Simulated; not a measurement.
Values are calculated unless marked as measured or tabulated.
How relativity changes the ionisation of the hassium ion Hs3+ ([Rn] 5f14 6d4 7s1) to Hs4+ ([Rn] 5f14 6d4). Spin-unpolarised spherical Kohn-Sham, LDA (Slater exchange, Perdew-Wang correlation), point nucleus unless stated (finite: rms radius 5.9666 fm), a radial shooting solver on a logarithmic mesh with Libxc functionals. A level marked "c x" has the speed of light scaled by that factor and shares open shells by 2j + 1; other Dirac levels either fill j = l - 1/2 first or share by 2j + 1.

non-rel.: E(Hs3+) (hartree) -37544.8541; E(Hs4+) (hartree) -37543.7205; IE (eV) 30.846; HOMO 7s; <r> HOMO (bohr) 2.843
scalar-rel.: E(Hs3+) (hartree) -42602.2858; E(Hs4+) (hartree) -42600.8701; IE (eV) 38.523; HOMO 7s; <r> HOMO (bohr) 2.361
scalar-rel., finite nucleus: E(Hs3+) (hartree) -42502.9446; E(Hs4+) (hartree) -42501.5349; IE (eV) 38.359; HOMO 7s; <r> HOMO (bohr) 2.369
Dirac, 2j+1 shares: E(Hs3+) (hartree) -42941.6997; E(Hs4+) (hartree) -42940.2866; IE (eV) 38.451; HOMO 6d5/2; <r> HOMO (bohr) 1.852
Dirac, low j first: E(Hs3+) (hartree) -42941.9198; E(Hs4+) (hartree) -42940.5203; IE (eV) 38.084; HOMO 7s1/2; <r> HOMO (bohr) 2.379
Dirac, 2j+1 shares, finite nucleus: E(Hs3+) (hartree) -42838.5468; E(Hs4+) (hartree) -42837.1397; IE (eV) 38.289; HOMO 6d5/2; <r> HOMO (bohr) 1.851
Dirac, c x 1.5: E(Hs3+) (hartree) -39413.9429; E(Hs4+) (hartree) -39412.7188; IE (eV) 33.310; HOMO 7s1/2; <r> HOMO (bohr) 2.663
Dirac, c x 3: E(Hs3+) (hartree) -37964.0091; E(Hs4+) (hartree) -37962.8559; IE (eV) 31.382; HOMO 7s1/2; <r> HOMO (bohr) 2.801
Dirac, c x 5: E(Hs3+) (hartree) -37692.6523; E(Hs4+) (hartree) -37691.5118; IE (eV) 31.034; HOMO 7s1/2; <r> HOMO (bohr) 2.828

NIST Atomic Spectra Database: 37.7 eV (semi-empirical). The relativistic part of the total energy of Hs3+ is -5294 hartree (Dirac, 2j+1 shares, finite nucleus), 14 % of the non-relativistic value. Spin polarisation and multiplet splitting of open shells are left out at every level.

Beside tabulated values, note that relativity, absent from the non-relativistic runs, is large for the heavy elements, and spin-unpolarised runs miss the spin-polarisation part of the exchange energy of open shells, and scalar-relativistic runs lack spin-orbit coupling.

Time and hardware: 18 timed runs behind this took 0.13 to 0.22 s of wall time each (median 0.2 s), on one thread (processor not recorded).
